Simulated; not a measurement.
Someone proposes this structure and relaxes it. O3Zr, start arrangement: linear chain, atoms in the order O-Zr-O-O.

```xyz
4

O      0.0000     0.0000    -3.0089
Zr     0.0000     0.0000    -1.0030
O      0.0000     0.0000     1.0030
O      0.0000     0.0000     3.0089
```
Charge 0, spin multiplicity 1.

Where does a relaxation with B3LYP (VWN5)-D3(BJ)/def2-TZVP with def2 ECPs, restricted take it?

After 13 energy evaluations the energy has fallen by 454.2 kJ/mol and the atoms rearrange to a network that is a cis-bent chain O–Zr–O–O. Against the start: Newly counted as bonds: O3–O4 (2.01 → 1.33 Å). The end point (Cs): minimum.

Final geometry:
```xyz
4

O     -0.1084    -0.5910    -1.9149
Zr     0.1483     0.8090    -0.8946
O      0.0583     0.3180     0.9025
O     -0.0983    -0.5360     1.9071
```

Another start of this set ends 211.3 kJ/mol lower at this level (three-dimensional, 4 bonds (1 O with 1 neighbour, 2 O with 2 neighbours, 1 Zr with 3 neighbours); Cs). The run left the line of its start without a push: numerical noise or an electronic solution of lower symmetry bent it. Spin–orbit coupling is left out, which matters for heavy atoms. The multiplicity was held at 1; other spin states were not compared, and one may lie lower. Bonds are judged by distance (1.2 times the sum of covalent radii, 1.32 for bridging hydrogen, 1.5 where pieces are held stiffly; atoms across a flat four-ring of two O, N, S or halogen bridges, and doubly bridged s-block atoms, are not joined).
